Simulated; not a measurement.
Values are calculated unless marked as measured or tabulated.
Species: neutral meitnerium. Configuration: [Rn] 5f14 6d7 7s2 (a chosen configuration; the ground configuration is not known). Level of theory: Dirac Kohn-Sham, exchange-only B88, spin-unpolarised, spherical densities, point nucleus; open shells fill j = l - 1/2 first (a radial shooting solver on a logarithmic mesh with Libxc functionals).

Unscreened Slater integrals over Kohn-Sham orbitals (eV). Large and small components are both included.

integral,value
"F0(6d5/2,6d5/2)",11.726
"F2(6d5/2,6d5/2)",5.9961
"F4(6d5/2,6d5/2)",3.9294
"F0(6d5/2,6d3/2)",12.287
"F2(6d5/2,6d3/2)",6.2931
"G2(6d5/2,6d3/2)",6.2563
"G4(6d5/2,6d3/2)",4.1175
"F0(6d5/2,7s1/2)",9.9753
"G2(6d5/2,7s1/2)",3.9095
"F0(6d5/2,6p3/2)",13.977
"F2(6d5/2,6p3/2)",6.5525
"G1(6d5/2,6p3/2)",7.3178
"G3(6d5/2,6p3/2)",4.5566
"F0(6d3/2,6d3/2)",12.932
"F2(6d3/2,6d3/2)",6.7014
"F0(6d3/2,7s1/2)",10.283
"G2(6d3/2,7s1/2)",3.5329
"F0(6d3/2,6p3/2)",14.949
"F2(6d3/2,6p3/2)",7.3771
"G1(6d3/2,6p3/2)",8.7246
"G3(6d3/2,6p3/2)",5.4284
"F0(7s1/2,7s1/2)",9.0223
"F0(7s1/2,6p3/2)",11.068
"G1(7s1/2,6p3/2)",1.5258
"F0(6p3/2,6p3/2)",18.393
"F2(6p3/2,6p3/2)",10.055

The run behind this took 0.24 s (wall time) on one thread of Arm Neoverse V2. The host was shared with other jobs, which can slow a run.
